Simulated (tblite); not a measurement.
Record of a relaxation.

Compound: C6H7BF3NS.
Bonds: F1–C2, C2–F3, C2–F4, C2–S5, S5–B6, B6–N7, N7–C8 (aromatic), C8–C9 (aromatic), C9–C10 (aromatic), C10–C11 (aromatic), C11–C12 (aromatic), N7–C12 (aromatic). Hydrogens: H13, H14 on B6; H15 on C8; H16 on C9; H17 on C10; H18 on C11; H19 on C12.
Bond orders are those of one Lewis drawing.

Computed with GFN2-xTB (tblite), gas phase: L-BFGS steps from a force-field or distance-geometry start until the largest atomic force falls under 0.01 eV/Å. 7 of its 59 geometries are shown.

Step 0: E = -1034.9075 eV, largest atomic force 2.353 eV/Å
```
atom  x, y, z in Å  |  force x, y, z in eV/Å
F1      4.004    1.193    0.959   -0.386  -2.168  -0.564
C2      3.500    0.103    0.227    0.951   0.021   0.027
F3      4.556   -0.448   -0.528   -1.495   0.960   1.542
F4      3.071   -0.911    1.062    0.808   1.351  -0.480
S5      2.236    0.684   -0.884    0.286  -0.531  -1.338
B6      0.735    1.316    0.030    0.419   1.723   1.212
N7     -0.437    0.380    0.080   -1.469  -0.820   0.057
C8     -1.673    0.948    0.141    0.461  -0.632  -0.071
C9     -2.822    0.178    0.185   -0.662   0.463   0.156
C10    -2.764   -1.204    0.182    0.620   0.091  -0.088
C11    -1.487   -1.753    0.121   -0.582  -0.996   0.085
C12    -0.354   -0.971    0.078   -0.212   0.689  -0.010
H13     1.094    1.610    1.160   -0.263  -0.334  -0.394
H14     0.359    2.324   -0.519    0.307  -0.368  -0.017
H15    -1.742    2.038    0.145    0.236  -0.532  -0.014
H16    -3.808    0.643    0.237    0.420   0.112  -0.038
H17    -3.651   -1.826    0.217    0.205   0.177  -0.017
H18    -1.448   -2.845    0.119    0.432   0.402  -0.022
H19     0.620   -1.449    0.040   -0.075   0.392  -0.027
```

Step 10: E = -1035.4563 eV, largest atomic force 0.184 eV/Å
```
atom  x, y, z in Å  |  force x, y, z in eV/Å
F1      3.949    1.109    0.955   -0.101   0.027  -0.056
C2      3.472    0.117    0.194   -0.129  -0.007  -0.047
F3      4.519   -0.404   -0.457   -0.082  -0.023   0.163
F4      3.034   -0.825    1.056    0.089  -0.069   0.058
S5      2.192    0.581   -0.983   -0.072   0.037  -0.154
B6      0.760    1.358    0.064    0.022  -0.120  -0.025
N7     -0.475    0.374    0.091    0.057   0.049  -0.026
C8     -1.686    0.925    0.149    0.034   0.051  -0.023
C9     -2.844    0.176    0.196    0.032   0.012   0.017
C10    -2.755   -1.212    0.183    0.133   0.064  -0.011
C11    -1.487   -1.776    0.127    0.042   0.049   0.012
C12    -0.372   -0.952    0.085    0.021   0.024  -0.017
H13     1.107    1.533    1.177    0.083  -0.047   0.044
H14     0.427    2.327   -0.521    0.006   0.048   0.033
H15    -1.697    2.005    0.146   -0.106  -0.025   0.023
H16    -3.792    0.689    0.235   -0.038  -0.089   0.005
H17    -3.648   -1.822    0.212    0.138   0.033  -0.007
H18    -1.344   -2.845    0.113   -0.053   0.022   0.006
H19     0.633   -1.349    0.031   -0.076  -0.036   0.006
```

Step 19: E = -1035.5060 eV, largest atomic force 0.060 eV/Å
```
atom  x, y, z in Å  |  force x, y, z in eV/Å
F1      3.785    1.152    0.903    0.035   0.011  -0.001
C2      3.386    0.100    0.178   -0.001   0.015   0.016
F3      4.480   -0.417   -0.389   -0.039  -0.002   0.044
F4      2.960   -0.817    1.078   -0.020  -0.016  -0.018
S5      2.144    0.499   -1.053   -0.026   0.019  -0.034
B6      0.791    1.338    0.055   -0.023  -0.015  -0.006
N7     -0.468    0.406    0.082    0.027  -0.027  -0.003
C8     -1.682    0.950    0.150    0.009  -0.012  -0.012
C9     -2.828    0.181    0.201    0.014  -0.023  -0.004
C10    -2.713   -1.202    0.184   -0.011   0.008  -0.015
C11    -1.445   -1.757    0.129    0.002  -0.004  -0.004
C12    -0.347   -0.919    0.081   -0.011   0.006  -0.006
H13     1.187    1.419    1.166    0.047   0.026  -0.015
H14     0.494    2.355   -0.463   -0.001   0.050   0.033
H15    -1.726    2.029    0.159    0.034  -0.042  -0.012
H16    -3.794    0.659    0.242    0.011   0.002   0.011
H17    -3.591   -1.827    0.206   -0.015  -0.014   0.014
H18    -1.298   -2.825    0.117   -0.020   0.009   0.011
H19     0.656   -1.314    0.025   -0.015   0.009   0.003
```

Step 29: E = -1035.5102 eV, largest atomic force 0.049 eV/Å
```
atom  x, y, z in Å  |  force x, y, z in eV/Å
F1      3.781    1.153    0.903    0.004   0.012  -0.007
C2      3.368    0.108    0.176    0.019  -0.012   0.019
F3      4.458   -0.431   -0.373   -0.005  -0.016  -0.007
F4      2.915   -0.800    1.071   -0.022  -0.007   0.005
S5      2.143    0.523   -1.069    0.015   0.010  -0.040
B6      0.796    1.339    0.053   -0.034   0.020   0.018
N7     -0.459    0.400    0.077    0.019   0.002   0.015
C8     -1.673    0.944    0.142    0.018  -0.013   0.007
C9     -2.822    0.178    0.199    0.016   0.002   0.005
C10    -2.712   -1.205    0.185    0.000   0.004  -0.011
C11    -1.443   -1.762    0.128    0.004   0.016   0.003
C12    -0.344   -0.927    0.078    0.007   0.007   0.001
H13     1.218    1.418    1.155   -0.023  -0.032   0.029
H14     0.491    2.370   -0.431   -0.017   0.018  -0.029
H15    -1.712    2.023    0.147    0.009  -0.020  -0.009
H16    -3.784    0.664    0.248    0.004  -0.020  -0.006
H17    -3.590   -1.830    0.215   -0.002   0.000   0.011
H18    -1.299   -2.831    0.122   -0.013   0.019   0.001
H19     0.658   -1.327    0.026    0.003   0.010  -0.004
```

Step 39: E = -1035.5118 eV, largest atomic force 0.030 eV/Å
```
atom  x, y, z in Å  |  force x, y, z in eV/Å
F1      3.788    1.150    0.899    0.007   0.008   0.008
C2      3.358    0.111    0.174    0.009  -0.009   0.021
F3      4.441   -0.453   -0.365    0.004  -0.014  -0.026
F4      2.880   -0.786    1.067   -0.013  -0.006   0.016
S5      2.148    0.550   -1.077   -0.002  -0.005  -0.020
B6      0.795    1.343    0.055   -0.007   0.025   0.015
N7     -0.453    0.397    0.074   -0.003   0.008  -0.008
C8     -1.666    0.941    0.138    0.001  -0.005  -0.001
C9     -2.815    0.178    0.199    0.002   0.001  -0.004
C10    -2.705   -1.205    0.189   -0.005   0.000  -0.001
C11    -1.437   -1.763    0.131   -0.003   0.001  -0.003
C12    -0.336   -0.929    0.076   -0.002   0.009  -0.004
H13     1.210    1.405    1.161   -0.003   0.007  -0.007
H14     0.482    2.378   -0.422    0.006  -0.013   0.010
H15    -1.702    2.019    0.138   -0.011  -0.002  -0.001
H16    -3.778    0.662    0.245    0.005  -0.008   0.002
H17    -3.585   -1.829    0.224    0.007  -0.004   0.005
H18    -1.299   -2.832    0.123    0.011   0.003   0.005
H19     0.665   -1.328    0.024   -0.002   0.003  -0.006
```

Step 48: E = -1035.5130 eV, largest atomic force 0.031 eV/Å
```
atom  x, y, z in Å  |  force x, y, z in eV/Å
F1      3.812    1.131    0.893    0.005   0.011   0.000
C2      3.348    0.101    0.176    0.006  -0.005   0.013
F3      4.410   -0.497   -0.369    0.013  -0.013  -0.002
F4      2.851   -0.776    1.078   -0.008  -0.013   0.002
S5      2.148    0.568   -1.074   -0.003   0.012  -0.010
B6      0.792    1.355    0.060   -0.013   0.025   0.012
N7     -0.452    0.406    0.062   -0.010   0.000   0.008
C8     -1.669    0.943    0.128   -0.007  -0.001   0.006
C9     -2.813    0.173    0.194   -0.010   0.004   0.005
C10    -2.696   -1.210    0.192   -0.002   0.001   0.009
C11    -1.425   -1.759    0.129   -0.001  -0.007   0.006
C12    -0.330   -0.919    0.064    0.000   0.000   0.010
H13     1.199    1.409    1.170    0.015  -0.003  -0.014
H14     0.479    2.394   -0.407    0.011  -0.005  -0.009
H15    -1.712    2.021    0.130   -0.007   0.002  -0.007
H16    -3.777    0.651    0.244   -0.008  -0.001  -0.005
H17    -3.571   -1.839    0.242    0.004   0.003  -0.006
H18    -1.278   -2.827    0.133    0.006  -0.011  -0.012
H19     0.673   -1.315    0.008    0.009   0.002  -0.005
```

Step 58: E = -1035.5135 eV, largest atomic force 0.008 eV/Å
```
atom  x, y, z in Å  |  force x, y, z in eV/Å
F1      3.825    1.120    0.891    0.001   0.002   0.002
C2      3.346    0.095    0.177   -0.002   0.000   0.002
F3      4.399   -0.520   -0.368    0.002  -0.003  -0.002
F4      2.838   -0.774    1.082   -0.005  -0.004   0.000
S5      2.150    0.578   -1.072   -0.003  -0.002  -0.002
B6      0.791    1.363    0.061   -0.001   0.008   0.002
N7     -0.455    0.412    0.064   -0.002   0.000  -0.002
C8     -1.673    0.944    0.128    0.000   0.000   0.003
C9     -2.814    0.169    0.196   -0.001   0.001  -0.003
C10    -2.692   -1.212    0.197    0.000   0.001  -0.002
C11    -1.419   -1.758    0.131    0.000   0.000  -0.006
C12    -0.327   -0.913    0.064    0.002   0.000   0.003
H13     1.201    1.413    1.170    0.000   0.004  -0.003
H14     0.480    2.401   -0.406   -0.002  -0.004  -0.004
H15    -1.722    2.022    0.122   -0.001   0.000   0.004
H16    -3.782    0.643    0.241    0.002   0.000   0.003
H17    -3.564   -1.845    0.247    0.004   0.001   0.000
H18    -1.268   -2.825    0.129    0.002   0.000  -0.001
H19     0.677   -1.304    0.000    0.003  -0.002   0.007
```

Task: Summarise the path.

Result: The energy falls by 58.47 kJ/mol from step 0 to step 58; nine tenths of that is first reached at step 10. It falls at every step. The largest force goes from 2.353 to 0.008 eV/Å. Among the bonds C2–F3 changes most, from 1.410 to 1.335 Å; the atoms move by 0.150 Å rms after alignment.

Task: Follow the three bonds and two angles with the largest change from start to end.

Result: 
```json
{"step": "0", "E above end (kJ/mol)": "58.47", "largest force (eV/Å)": "2.353", "C2–F3 (Å)": "1.410", "S5–B6 (Å)": "1.867", "F1–C2 (Å)": "1.406", "C2–S5–B6 (°)": "112.1", "S5–B6–N7 (°)": "115.7"}
{"step": "3", "E above end (kJ/mol)": "13.08", "largest force (eV/Å)": "0.601", "C2–F3 (Å)": "1.328", "S5–B6 (Å)": "1.932", "F1–C2 (Å)": "1.331", "C2–S5–B6 (°)": "108.7", "S5–B6–N7 (°)": "111.4"}
{"step": "5", "E above end (kJ/mol)": "9.14", "largest force (eV/Å)": "0.252", "C2–F3 (Å)": "1.339", "S5–B6 (Å)": "1.936", "F1–C2 (Å)": "1.341", "C2–S5–B6 (°)": "107.3", "S5–B6–N7 (°)": "110.8"}
{"step": "8", "E above end (kJ/mol)": "6.72", "largest force (eV/Å)": "0.330", "C2–F3 (Å)": "1.334", "S5–B6 (Å)": "1.934", "F1–C2 (Å)": "1.338", "C2–S5–B6 (°)": "106.5", "S5–B6–N7 (°)": "110.1"}
{"step": "10", "E above end (kJ/mol)": "5.52", "largest force (eV/Å)": "0.184", "C2–F3 (Å)": "1.338", "S5–B6 (Å)": "1.937", "F1–C2 (Å)": "1.339", "C2–S5–B6 (°)": "106.0", "S5–B6–N7 (°)": "109.7"}
{"step": "13", "E above end (kJ/mol)": "3.00", "largest force (eV/Å)": "0.322", "C2–F3 (Å)": "1.337", "S5–B6 (Å)": "1.936", "F1–C2 (Å)": "1.340", "C2–S5–B6 (°)": "103.3", "S5–B6–N7 (°)": "109.5"}
{"step": "15", "E above end (kJ/mol)": "1.57", "largest force (eV/Å)": "0.207", "C2–F3 (Å)": "1.333", "S5–B6 (Å)": "1.934", "F1–C2 (Å)": "1.339", "C2–S5–B6 (°)": "101.2", "S5–B6–N7 (°)": "108.9"}
{"step": "18", "E above end (kJ/mol)": "0.78", "largest force (eV/Å)": "0.080", "C2–F3 (Å)": "1.335", "S5–B6 (Å)": "1.938", "F1–C2 (Å)": "1.338", "C2–S5–B6 (°)": "100.8", "S5–B6–N7 (°)": "108.3"}
{"step": "20", "E above end (kJ/mol)": "0.67", "largest force (eV/Å)": "0.097", "C2–F3 (Å)": "1.336", "S5–B6 (Å)": "1.941", "F1–C2 (Å)": "1.338", "C2–S5–B6 (°)": "100.7", "S5–B6–N7 (°)": "108.2"}
{"step": "23", "E above end (kJ/mol)": "0.50", "largest force (eV/Å)": "0.046", "C2–F3 (Å)": "1.335", "S5–B6 (Å)": "1.942", "F1–C2 (Å)": "1.338", "C2–S5–B6 (°)": "100.4", "S5–B6–N7 (°)": "108.0"}
{"step": "25", "E above end (kJ/mol)": "0.46", "largest force (eV/Å)": "0.049", "C2–F3 (Å)": "1.335", "S5–B6 (Å)": "1.939", "F1–C2 (Å)": "1.338", "C2–S5–B6 (°)": "100.3", "S5–B6–N7 (°)": "107.9"}
{"step": "28", "E above end (kJ/mol)": "0.36", "largest force (eV/Å)": "0.056", "C2–F3 (Å)": "1.335", "S5–B6 (Å)": "1.933", "F1–C2 (Å)": "1.338", "C2–S5–B6 (°)": "100.0", "S5–B6–N7 (°)": "108.2"}
{"step": "30", "E above end (kJ/mol)": "0.29", "largest force (eV/Å)": "0.046", "C2–F3 (Å)": "1.334", "S5–B6 (Å)": "1.935", "F1–C2 (Å)": "1.338", "C2–S5–B6 (°)": "99.7", "S5–B6–N7 (°)": "108.4"}
{"step": "33", "E above end (kJ/mol)": "0.22", "largest force (eV/Å)": "0.043", "C2–F3 (Å)": "1.335", "S5–B6 (Å)": "1.939", "F1–C2 (Å)": "1.339", "C2–S5–B6 (°)": "99.4", "S5–B6–N7 (°)": "108.4"}
{"step": "35", "E above end (kJ/mol)": "0.19", "largest force (eV/Å)": "0.021", "C2–F3 (Å)": "1.335", "S5–B6 (Å)": "1.936", "F1–C2 (Å)": "1.339", "C2–S5–B6 (°)": "99.4", "S5–B6–N7 (°)": "108.4"}
{"step": "38", "E above end (kJ/mol)": "0.17", "largest force (eV/Å)": "0.027", "C2–F3 (Å)": "1.335", "S5–B6 (Å)": "1.934", "F1–C2 (Å)": "1.338", "C2–S5–B6 (°)": "99.4", "S5–B6–N7 (°)": "108.4"}
{"step": "40", "E above end (kJ/mol)": "0.15", "largest force (eV/Å)": "0.025", "C2–F3 (Å)": "1.335", "S5–B6 (Å)": "1.936", "F1–C2 (Å)": "1.338", "C2–S5–B6 (°)": "99.5", "S5–B6–N7 (°)": "108.4"}
{"step": "43", "E above end (kJ/mol)": "0.13", "largest force (eV/Å)": "0.028", "C2–F3 (Å)": "1.335", "S5–B6 (Å)": "1.938", "F1–C2 (Å)": "1.339", "C2–S5–B6 (°)": "99.5", "S5–B6–N7 (°)": "108.3"}
{"step": "45", "E above end (kJ/mol)": "0.09", "largest force (eV/Å)": "0.044", "C2–F3 (Å)": "1.336", "S5–B6 (Å)": "1.937", "F1–C2 (Å)": "1.339", "C2–S5–B6 (°)": "99.5", "S5–B6–N7 (°)": "108.2"}
{"step": "48", "E above end (kJ/mol)": "0.05", "largest force (eV/Å)": "0.031", "C2–F3 (Å)": "1.335", "S5–B6 (Å)": "1.934", "F1–C2 (Å)": "1.338", "C2–S5–B6 (°)": "99.6", "S5–B6–N7 (°)": "108.1"}
{"step": "50", "E above end (kJ/mol)": "0.03", "largest force (eV/Å)": "0.020", "C2–F3 (Å)": "1.335", "S5–B6 (Å)": "1.935", "F1–C2 (Å)": "1.338", "C2–S5–B6 (°)": "99.7", "S5–B6–N7 (°)": "108.1"}
{"step": "53", "E above end (kJ/mol)": "0.01", "largest force (eV/Å)": "0.023", "C2–F3 (Å)": "1.335", "S5–B6 (Å)": "1.936", "F1–C2 (Å)": "1.339", "C2–S5–B6 (°)": "99.7", "S5–B6–N7 (°)": "108.1"}
{"step": "55", "E above end (kJ/mol)": "0.01", "largest force (eV/Å)": "0.013", "C2–F3 (Å)": "1.335", "S5–B6 (Å)": "1.936", "F1–C2 (Å)": "1.338", "C2–S5–B6 (°)": "99.8", "S5–B6–N7 (°)": "108.2"}
{"step": "58", "E above end (kJ/mol)": "0.00", "largest force (eV/Å)": "0.008", "C2–F3 (Å)": "1.335", "S5–B6 (Å)": "1.936", "F1–C2 (Å)": "1.338", "C2–S5–B6 (°)": "99.8", "S5–B6–N7 (°)": "108.2"}
```

The cost below is that of the whole relaxation. Time: 0.87 s of wall time. Hardware: Arm Neoverse N1, one thread, shared host.
